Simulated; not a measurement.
Reaction (formal exchange of groups at a C–O bond): `COC[SiH2]F` + `CCC(C)S` → `CCC(C)(C)S` + `OC[SiH2]F`

Program: an electronic-structure code. Geometries: PBE0-D4/def2-TZVP. ΔE: electronic, gas phase. CBS: MP2 limit from def2 TZ/QZ plus the TZ coupled-cluster correction, frozen cores. DFT in def2-TZVPP. B3LYP here is the variant with VWN-RPA as its local correlation; programs differ in this. Each species was taken in one conformer, which may not be the lowest.

Q: Is it downhill or uphill in electronic energy at CCSD(T)/CBS, and by how much? (Best estimate.)

A: the program gave: Downhill: ΔE = -54.6 kJ/mol.

Q: What do these levels give: PBE-D4, PBE0-D4, B3LYP-D4, ωB97X-V, PBE0, HF/def2-TZVPP, MP2/def2-TZVPP, SCS-MP2/def2-TZVPP, CCSD(T)/def2-TZVPP, MP2/def2-QZVPP, MP2/CBS(def2), CCSD/CBS(def2)? (An estimate is asked.)

A: The calculation gave: PBE-D4 -46.0, PBE0-D4 -48.1, B3LYP-D4 -42.7, ωB97X-V -46.8, PBE0 -44.0, HF/def2-TZVPP -31.0, MP2/def2-TZVPP -60.1, SCS-MP2/def2-TZVPP -52.5, CCSD(T)/def2-TZVPP -52.2, MP2/def2-QZVPP -61.3, MP2/CBS(def2) -62.5, CCSD/CBS(def2) -52.1 kJ/mol.

Largest T1 diagnostic among the species: 0.011.

In def2-TZVPP, CCSD(T) changes the Hartree–Fock value by −21.2 kJ/mol (the triples alone add −2.5 kJ/mol) and MP2 changes it by −29.1 kJ/mol. The D4 term adds −7.6 kJ/mol with B3LYP and −4.1 kJ/mol with PBE0; it sums over pairs of atoms, weighted by their polarisabilities, and B3LYP, whose exchange is more repulsive, gets the larger term.

Wall times of runs on species here (9 to 18 atoms): PBE0-D4/def2-TZVPP single point (4 runs), 1.9 to 3.7 s each on 2 to 4 threads, plus one NVIDIA H100 GPU for one of the runs; PBE0-D4/def2-TZVP vibrational analysis (2 runs), 2.2 to 4.3 min each on 2 to 4 threads. They ran on various AMD EPYC, Arm Neoverse and Intel Xeon processors. The hosts and some GPUs were shared, so the times are rough. The program was a development build.
